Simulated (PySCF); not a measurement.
From one molecule to another.

First species: C₇H₉O₂ (charge +1).
SMILES: `COC1=C[O+]=C(C)C=C1`

Second species: C₅H₆FNS.
Atom-mapped SMILES: `[CH3:1][CH2:2][c:3]1[s:4][n:5][cH:6][c:7]1[F:8]` (hydrogens: H9, H10, H11 on C1; H12, H13 on C2; H14 on C6)

Levels: PBE0/def2-SVPD for HOMO energy, LUMO energy, HOMO–LUMO gap, static isotropic polarisability and electronic spatial extent ⟨r²⟩ about the centre of nuclear charge; TDDFT PBE0/def2-SVPD for lowest singlet excitation; TDA PBE0/def2-SVPD for lowest triplet excitation (Tamm–Dancoff); GFN2-xTB for rotational constant A and rotational constant C. Geometries: GFN2-xTB. All species are isolated and taken at one optimised geometry, non-relativistic unless stated. Electronic properties by PySCF.

The conformers computed, where there is a choice (atom-mapped SMILES and torsion angles):
- `[CH3:1][O:2][c:3]1[cH:4][cH:5][c:6]([CH3:7])[o+:8][cH:9]1`: C1–O2–C3–C4 0°
- `[CH3:1][CH2:2][c:3]1[s:4][n:5][cH:6][c:7]1[F:8]`: C1–C2–C3–S4 56°

Values for the first species:

| Quantity | Value |
| --- | --- |
| HOMO energy | -11.87 eV |
| LUMO energy | -7.23 eV |
| HOMO–LUMO gap | 4.64 eV |
| Lowest singlet excitation | 4.06 eV |
| Lowest triplet excitation (Tamm–Dancoff) | 2.48 eV |
| Static isotropic polarisability | 87.5 au |
| Electronic spatial extent ⟨r²⟩ about the centre of nuclear charge | 1341 bohr² |
| Rotational constant A | 5.014 GHz |
| Rotational constant C | 0.842 GHz |

(1) Estimate the same properties for the second species, and the change in each.

Answers

(1) 
| property | first | second | second less first |
| --- | --- | --- | --- |
| HOMO energy | -11.87 eV | -7.46 eV | +4.41 eV |
| LUMO energy | -7.23 eV | -1.12 eV | +6.11 eV |
| HOMO–LUMO gap | 4.64 eV | 6.34 eV | +1.70 eV |
| lowest singlet excitation | 4.06 eV | 5.55 eV | +1.49 eV |
| lowest triplet excitation (Tamm–Dancoff) | 2.48 eV | 3.90 eV | +1.42 eV |
| static isotropic polarisability | 87.5 au | 81.1 au | -6.4 au |
| electronic spatial extent ⟨r²⟩ about the centre of nuclear charge | 1341 bohr² | 1087 bohr² | -254 bohr² |
| rotational constant A | 5.014 GHz | 2.298 GHz | -2.716 GHz |
| rotational constant C | 0.842 GHz | 1.053 GHz | +0.211 GHz |

On the first: S1 lies 0.58 eV below the HOMO–LUMO gap; its leading configuration is HOMO→LUMO, weight 0.97. The vertical singlet–triplet gap S1 − T1 is 1.58 eV (TDDFT singlet less Tamm–Dancoff triplet; S1: HOMO→LUMO, weight 0.97; T1: HOMO→LUMO, weight 0.97).

On the second: The principal polarisabilities are 58.2, 85.2 and 99.8 au; their mean is the isotropic value. The polarisability is 12.01 Å³ as a volume (1 au = 0.148185 Å³), or 1.19 au for each of the 68 electrons.

Timing: of two timed runs behind this (TDDFT PBE0/def2-SVPD; inputs of 14 to 18 atoms), the shorter took 33 s of wall time and the longer 50 s, on one thread of Arm Neoverse V2 or Intel Xeon Platinum 8488C. The hosts were shared with other jobs, which can slow a run.
